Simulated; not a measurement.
A set of 12 reactions (group exchange), with CCSD(T)/CBS values in kJ/mol:

```csv
reaction,ΔE
`[SiH3]C1C=C1` + `C/N=C/O` → `C/N=C\[SiH3]` + `OC1C=C1`,56.9
`C[Si](C)(C)C[Si](C)(F)F` + `C[O][GeH3]` → `C[O][GeH2][CH2][Si](C)(C)C` + `C[SiH](F)F`,14.0
`CC(=N)C[SeH]` + `BBCl` → `ClBB[SeH]` + `CC(C)=N`,-143.3
`[GaH2][CH]1CO1` + `N[SiH2]CCl` → `ClC[SiH2][GaH2]` + `NC1CO1`,48.0
`[SiH3]S[SiH2]Cl` + `N=C(S)S` → `N=C([SiH3])S` + `SS[SiH2]Cl`,73.8
`C#[C][Al]([CH3])[C]#C` + CH₄ → `C#[C][Al]([CH3])[CH3]` + `C#C`,71.4
`[NH2][Sn][Cl]` + CH₄ → `[CH3][Sn][NH2]` + HCl,172.6
`[CH3][In]([OH])[OH]` + `CC(C)C(C)S` → `[OH][In]([OH])[SH]` + `CC(C)C(C)C`,-96.8
`C=CC[SiH](OC)OC` + Cl₂ → `CO[SiH](Cl)OC` + `C=CCCl`,-218.3
`[TeH]CI` + `COC=S` → `COC(=S)[TeH]` + `CI`,-18.2
`N[SiH](F)[CH2][AlH2]` + `CBr` → `[AlH2][CH2]CBr` + `N[SiH2]F`,87.4
`[SiH3]C1C=C1` + `BBN` → `BB(N)[SiH3]` + `C1=CC1`,0.1
```

Program: an electronic-structure code. Geometries: PBE0-D4/def2-TZVP. ΔE: electronic, gas phase. CBS: MP2 limit from def2 TZ/QZ plus the TZ coupled-cluster correction, frozen cores. This one scheme is used for every species. Double bonds are as drawn, so ΔE can hold a change between cis and trans. Functionals use def2-TZVPP. B3LYP here is the variant with VWN-RPA as its local correlation; programs differ in this. Elements past krypton have def2 core potentials. For Br, Ga, Ge, I, In, Se, Sn, Te outer-core shells are correlated without core-valence functions, which leaves a few kJ/mol of doubt a bond. Scalar relativity is left out up to krypton. One conformer a species, not always the lowest. Close contacts that the SMILES don't draw, and that count in the energies: Ga···Cl 2.76 Å in `ClC[SiH2][GaH2]`; Al···F 2.03 Å in `N[SiH](F)[CH2][AlH2]`.

Task: Give the mean, mean absolute and largest difference (level minus CCSD(T)/CBS, kJ/mol) for: PBE-D4, r2SCAN-D4, PBE0-D4, B3LYP-D4, ωB97X-V, ωB97M-V, B2PLYP, PBE, r2SCAN, SCS-MP2/def2-TZVPP, CCSD/def2-TZVPP, CCSD(T)/def2-TZVPP, HF/def2-QZVPP, MP2/def2-QZVPP. (An estimate is asked.)

Result: The calculation gave: 
```json
{"level": "PBE-D4", "mean": "-2.4", "mean absolute": "7.8", "largest": "-24.2"}
{"level": "r2SCAN-D4", "mean": "-0.4", "mean absolute": "6.7", "largest": "-11.6"}
{"level": "PBE0-D4", "mean": "-1.5", "mean absolute": "5.9", "largest": "-19.3"}
{"level": "B3LYP-D4", "mean": "0.6", "mean absolute": "4.7", "largest": "9.6"}
{"level": "ωB97X-V", "mean": "1.1", "mean absolute": "3.3", "largest": "-6.7"}
{"level": "ωB97M-V", "mean": "1.8", "mean absolute": "3.3", "largest": "7.7"}
{"level": "B2PLYP", "mean": "0.8", "mean absolute": "2.7", "largest": "6.8"}
{"level": "PBE", "mean": "-2.4", "mean absolute": "7.6", "largest": "-22.0"}
{"level": "r2SCAN", "mean": "-0.5", "mean absolute": "6.8", "largest": "-11.3"}
{"level": "SCS-MP2/def2-TZVPP", "mean": "1.7", "mean absolute": "4.9", "largest": "-9.5"}
{"level": "CCSD/def2-TZVPP", "mean": "-0.2", "mean absolute": "2.7", "largest": "7.5"}
{"level": "CCSD(T)/def2-TZVPP", "mean": "-0.7", "mean absolute": "2.2", "largest": "-7.9"}
{"level": "HF/def2-QZVPP", "mean": "2.9", "mean absolute": "12.9", "largest": "-24.0"}
{"level": "MP2/def2-QZVPP", "mean": "1.6", "mean absolute": "4.8", "largest": "-12.3"}
```

The largest T1 diagnostic in the set is 0.017, for `COC=S` (customary mark 0.02).

CCSD(T)/CBS is a level of theory with its own doubt, and the functionals carry their triple-zeta basis error, so these figures describe this set and don't rank the functionals.

Wall-clock times of runs on species here (2 to 24 atoms): PBE-D4/def2-TZVPP single point (46 runs), 0.25 to 23 s each on 2 to 6 threads, plus one NVIDIA H100 GPU for 6 of the runs; B3LYP-D4/def2-TZVPP single point (46 runs), 0.25 to 22 s each on 2 to 6 threads, plus one NVIDIA H100 GPU for 6 of the runs; wB97X-V/def2-TZVPP single point (46 runs), 0.6 to 20 s each on 2 to 6 threads, plus one NVIDIA H100 GPU for 6 of the runs; wB97M-V/def2-TZVPP single point (46 runs), 0.8 to 27 s each on 2 to 6 threads, plus one NVIDIA H100 GPU for 6 of the runs; PBE0-D4/def2-TZVP relaxation (46 runs), 0.65 s to 1.7 min each on 2 to 6 threads, plus one NVIDIA H100 GPU for 6 of the runs; PBE0-D4/def2-TZVP vibrational analysis (36 runs), 1.5 s to 4.8 min each on 2 to 4 threads. They ran on various AMD EPYC, Arm Neoverse and Intel Xeon processors (where recorded). Some hosts and some GPUs were shared, and the program was a development build.
